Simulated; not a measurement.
Gas-phase electronic energies from the program, PBE0-D4/def2-TZVP geometries. CCSD(T)/CBS adds triple-zeta CCSD(T) − MP2 to the extrapolated MP2 energy (def2 sets, frozen cores). DFT in def2-TZVPP. For Ge outer-core shells are correlated without core-valence functions, which leaves a few kJ/mol of doubt a bond. Scalar relativity is left out up to krypton. Each species was taken in one conformer, which may not be the lowest.

Consider the redistribution: `C#C[SiH2]CCl` + `[NH2][GeH]([OH])[SH]` → `C#C[SiH2]S` + `[NH2][GeH]([OH])[CH2]Cl`.

`C#C[SiH2]CCl`:

```xyz
10

C     1.000   -2.399   -0.171
C     0.700   -1.251   -0.386
Si    0.251    0.485   -0.696
C    -0.729    1.160    0.761
Cl   -2.274    0.287    0.927
H     1.261   -3.415    0.019
H     1.493    1.288   -0.842
H    -0.563    0.581   -1.930
H    -0.181    1.046    1.697
H    -0.958    2.217    0.622
```

`[NH2][GeH]([OH])[SH]`:

```xyz
9

N    -1.033    1.223   -0.581
Ge    0.255    0.205    0.190
O     1.404   -0.073   -1.130
S    -0.478   -1.781    0.920
H    -1.294    0.919   -1.509
H    -1.860    1.393   -0.027
H     0.905    0.944    1.367
H     1.687   -0.990   -1.152
H     0.415   -1.839    1.922
```

`C#C[SiH2]S`:

Cartesian coordinates in Å:
```
C 1.851 0.039 -1.463
C 0.816 0.042 -0.844
Si -0.741 0.045 0.095
S -0.187 -0.248 2.135
H 2.766 0.037 -2.010
H -1.615 -1.050 -0.392
H -1.434 1.342 -0.098
H -1.456 -0.206 2.577
```

`[NH2][GeH]([OH])[CH2]Cl`:

```xyz
11

N    -0.773    0.413    1.538
Ge   -0.109   -0.568    0.149
O    -1.489   -1.059   -0.861
C     0.999    0.420   -1.131
Cl    2.445    1.049   -0.300
H    -0.186    0.439    2.359
H    -1.070    1.352    1.313
H     0.642   -1.766    0.753
H    -2.241   -1.324   -0.327
H     1.330   -0.220   -1.947
H     0.452    1.266   -1.546
```

| level | ΔE (eV) |
| --- | --- |
| r2SCAN | 0.05 |
| CCSD(T)/def2-TZVPP | 0.01 |
| HF/def2-QZVPP | 0.04 |
| MP2/CBS(def2) | -0.01 |

**Question.** What does CCSD(T)/CBS give? (Estimate.)

**Answer.** The program gave: 0.00 eV. The listed levels differ from it by 0.05, 0.01, 0.04, -0.01 eV.

Largest T1 diagnostic among the species: 0.012.

CCSD(T)/CBS has its own doubt, a few kJ/mol and more with outer-core shells, so smaller differences from it don't rank the levels.

Wall times of runs on species here (8 to 11 atoms): PBE0-D4/def2-TZVPP single point (4 runs), 2.2 to 7 s each on 2 to 4 threads; MP2/def2-QZVPP single point (4 runs), 5.5 to 24 s each on 2 to 4 threads, plus one NVIDIA H100 GPU for one of the runs; PBE0-D4/def2-TZVP relaxation (4 runs), 15 to 29 s each on 2 to 4 threads, plus one NVIDIA H100 GPU for one of the runs; CCSD(T)/def2-TZVPP single point (4 runs), 6.5 s to 2.1 min each on 2 to 4 threads, plus one NVIDIA H100 GPU for one of the runs; PBE0-D4/def2-TZVP vibrational analysis (2 runs), 1.9 to 2 min each on 2 to 4 threads. They ran on AMD EPYC 7R13 or Arm Neoverse V1 (where recorded). Some hosts and some GPUs were shared with other jobs. The program was a development build.
